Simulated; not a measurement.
All-electron atom: Sg in [Rn] 5f14 6d(up 2, down 2) 7s2 (spins set by hand, not the high-spin state).

Method: scalar-relativistic Kohn-Sham, PBE, spin-polarised, spherical densities, point nucleus; computed with a radial shooting solver on a logarithmic mesh with Libxc functionals.

Energy parts (Ry):
| part | energy |
|---|---|
| total | -81068.4679 |
| kinetic | 103818.5758 |
| electron-nucleus | -213015.2029 |
| Hartree | 29358.6746 |
| exchange-correlation | -1230.5154 |

Orbitals (lengths in bohr, moments of r in powers of bohr; r(max) is where P^2 peaks; r(90%) holds 90 % of the orbital's charge):
1s: occ. 2; eigenvalue (Ry) -12240.09; r(max) 0.006025; <r^2> 0.0001686; <r^4> 8.657e-08; r(90%) 0.0204
2s: occ. 2; eigenvalue (Ry) -2426.315; r(max) 0.03796; <r^2> 0.002473; <r^4> 0.00001096; r(90%) 0.0716
2p: occ. 6; eigenvalue (Ry) -1881.409; r(max) 0.03433; <r^2> 0.002455; <r^4> 0.00001217; r(90%) 0.0734
3s: occ. 2; eigenvalue (Ry) -639.3593; r(max) 0.1090; <r^2> 0.01599; <r^4> 0.0003880; r(90%) 0.174
3p: occ. 6; eigenvalue (Ry) -492.9237; r(max) 0.1161; <r^2> 0.01854; <r^4> 0.0005381; r(90%) 0.189
3d: occ. 10; eigenvalue (Ry) -395.3210; r(max) 0.09578; <r^2> 0.01569; <r^4> 0.0004272; r(90%) 0.179
4s: occ. 2; eigenvalue (Ry) -176.3880; r(max) 0.2417; <r^2> 0.07189; <r^4> 0.007362; r(90%) 0.361
4p: occ. 6; eigenvalue (Ry) -128.9883; r(max) 0.2667; <r^2> 0.08873; <r^4> 0.01138; r(90%) 0.403
4d: occ. 10; eigenvalue (Ry) -91.79142; r(max) 0.2692; <r^2> 0.09570; <r^4> 0.01388; r(90%) 0.425
4f: occ. 14; eigenvalue (Ry) -55.67607; r(max) 0.2283; <r^2> 0.08820; <r^4> 0.01323; r(90%) 0.421
5s: occ. 2; eigenvalue (Ry) -42.78242; r(max) 0.4863; <r^2> 0.2847; <r^4> 0.1127; r(90%) 0.710
5p: occ. 6; eigenvalue (Ry) -27.33294; r(max) 0.5517; <r^2> 0.3768; <r^4> 0.2007; r(90%) 0.821
5d: occ. 10; eigenvalue (Ry) -14.19700; r(max) 0.6105; <r^2> 0.4965; <r^4> 0.3660; r(90%) 0.957
6s: occ. 2; eigenvalue (Ry) -6.70537; r(max) 0.9949; <r^2> 1.295; <r^4> 2.391; r(90%) 1.52
6p: occ. 6; eigenvalue (Ry) -2.95996; r(max) 1.218; <r^2> 2.116; <r^4> 6.715; r(90%) 1.98
5f: occ. 14; eigenvalue (Ry) -2.17916; r(max) 0.7033; <r^2> 0.8839; <r^4> 1.464; r(90%) 1.33
7s: occ. 2; eigenvalue (Ry) -0.50728; r(max) 2.523; <r^2> 10.13; <r^4> 163.4; r(90%) 4.40
6d: occ. 4; eigenvalue (Ry) -0.26861; r(max) 1.739; <r^2> 6.784; <r^4> 96.09; r(90%) 3.77

The highest occupied level is 6d at -3.655 eV. Summed over all electrons, <r^2> = 86.04 bohr^2, which gives a Langevin (diamagnetic) susceptibility term of -68.1 x 10^-6 cm^3/mol.

The run behind this took 0.4 s of wall time on one thread (processor not recorded).
